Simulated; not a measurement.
Gas-phase electronic energies from the program, PBE0-D4/def2-TZVP geometries. CCSD(T)/CBS is the MP2 limit (def2-TZVPP, def2-QZVPP) plus CCSD(T) − MP2 in def2-TZVPP, frozen cores. This one scheme is used for every species. Elements past krypton have def2 core potentials. For I outer-core shells are correlated without core-valence functions, which leaves a few kJ/mol of doubt a bond. One conformer a species, not always the lowest.

Reaction (formal exchange of groups at a C–O bond): `COCI` + `[CH3][AlH2]` → `[AlH2][CH2]CI` + CH₃OH

```csv
level,ΔE (kJ/mol)
CCSD(T)/def2-TZVPP,-16.4
CCSD/CBS(def2),-21.1
```

Task: What does CCSD(T)/CBS give? (Estimate.)

Result: The calculation gave: -19.2 kJ/mol. The listed levels differ from it by 2.8, -1.9 kJ/mol.

Largest T1 diagnostic among the species: 0.011.

From PBE to PBE0 (25 % exact exchange), in def2-TZVPP and without D4, ΔE moves by −6.1 kJ/mol.

CCSD(T)/CBS has its own doubt, a few kJ/mol and more with outer-core shells, so smaller differences from it don't rank the levels.

Wall times of runs on species here (6 to 10 atoms): PBE0-D4/def2-TZVPP single point (4 runs), 1.2 to 3.2 s each on 2 to 4 threads; CCSD(T)/def2-QZVPP single point (2 runs), 87 s to 6.2 min each on 2 threads. The processor was Arm Neoverse V1 (where recorded). Some hosts were shared, and the program was a development build.
